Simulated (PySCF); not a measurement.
How methods differ on the excitation energy of Po

Po [Xe] 4f14 5d10 6s2 6p4 (3P) → Po [Xe] 4f14 5d10 6s2 6p3 7s1 (5S), as a difference of total energies. Computed with PySCF 2.14 in x2c-TZVPPall with one added diffuse shell each of s, p, d, f type (12s8p7d4f, 99 functions), with scalar relativity by spin-free X2C-1e. Correlated levels: valence: [Xe] 4f14 5d10 frozen. The calculations carry no spin-orbit coupling.

```tsv
method	excitation energy (eV)
UHF	4.553
MP2 (valence)	4.800
SCS-MP2 (valence)	5.008
CCSD (valence)	4.906
CCSD(T) (valence)	4.909
```

**Question.** How much does correlation contribute at CCSD(T) (valence)?

**Answer.** 4.909 − (4.553) = 0.356 eV, measured against UHF.

Spin-orbit coupling is strong in these open shells (close to jj coupling). The scalar numbers leave it out and a first-order estimate fails, so it can dominate the gap to the real levels.

The promoted electron is Rydberg-like, and one or two diffuse shells describe it only roughly, which tends to raise the upper state.
